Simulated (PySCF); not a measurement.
O₃S, charge +1, doublet, geometry from GFN2-xTB (a state made from the parent by changing its charge; the spin is typed, not shown lowest); DF-MP2/cc-pVDZ (PySCF).

This input is right and runs as meant.

The PySCF input:
```python
from pyscf import gto, scf, mp

mol = gto.M(
    atom='''
O    -0.65994186   -1.25882961   -0.02663743
S     0.00000000   -0.00000000    0.00000000
O    -0.75975005    1.20137981   -0.01874086
O     1.41969191    0.05744980    0.04537828
''',
    basis='cc-pvdz',
    charge=1,
    spin=1,
    verbose=4,
)

mf = scf.UHF(mol)
mf = mf.density_fit(auxbasis='def2-universal-jkfit')
mf.kernel()

pt = mp.MP2(mf, frozen=8)
pt.kernel()
print('E(MP2) = %.10f' % pt.e_tot)
```

It converges to -622.24230 Eh.

Edit:
```diff
-pt = mp.MP2(mf, frozen=8)
-pt.kernel()
+pt = mp.MP2(mf)
+pt.kernel(8)
 print('E(MP2) = %.10f' % pt.e_tot)
```

**Question.** What does the program do after this edit?

**Answer.** The core count was passed to kernel() in place of the constructor. The run ends without an error, but with the wrong result: -622.25720 Eh against -622.24230 Eh for the correct input (-9.35 kcal/mol). Signs: MP2 correlation energy -0.7386 Eh in place of -0.7237 Eh.

Edit:
```diff
-pt = mp.MP2(mf, frozen=8)
+pt = mf.MP2(frozen=8)
 pt.kernel()
```

**Question.** What happens when this is run?

**Answer.** frozen was passed through mf.MP2(...) on a density-fitted mean field. The run ends without an error, but with the wrong result: -622.25720 Eh against -622.24230 Eh for the correct input (-9.35 kcal/mol). Signs: MP2 correlation energy -0.7386 Eh in place of -0.7237 Eh.

Edit:
```diff
-pt = mp.MP2(mf, frozen=8)
+pt = mp.MP2(mf)
 pt.kernel()
+pt.frozen = 8
 print('E(MP2) = %.10f' % pt.e_tot)
```

**Question.** Predict the outcome of the edited job.

**Answer.** frozen was set behind kernel(). The run ends without an error, but with the wrong result: -622.25720 Eh against -622.24230 Eh for the correct input (-9.35 kcal/mol). Signs: MP2 correlation energy -0.7386 Eh in place of -0.7237 Eh.

Edit:
```diff
-pt = mp.MP2(mf, frozen=8)
+pt = mp.MP2(mf, frozen=[1, 2, 3, 4, 5, 6, 7, 8])
 pt.kernel()
```

**Question.** What happens when this is run?

**Answer.** The frozen orbitals were listed from 1, but PySCF counts from 0. The run ends without an error, but with the wrong result: -622.18710 Eh against -622.24230 Eh for the correct input (34.64 kcal/mol). Signs: MP2 correlation energy -0.6685 Eh in place of -0.7237 Eh.
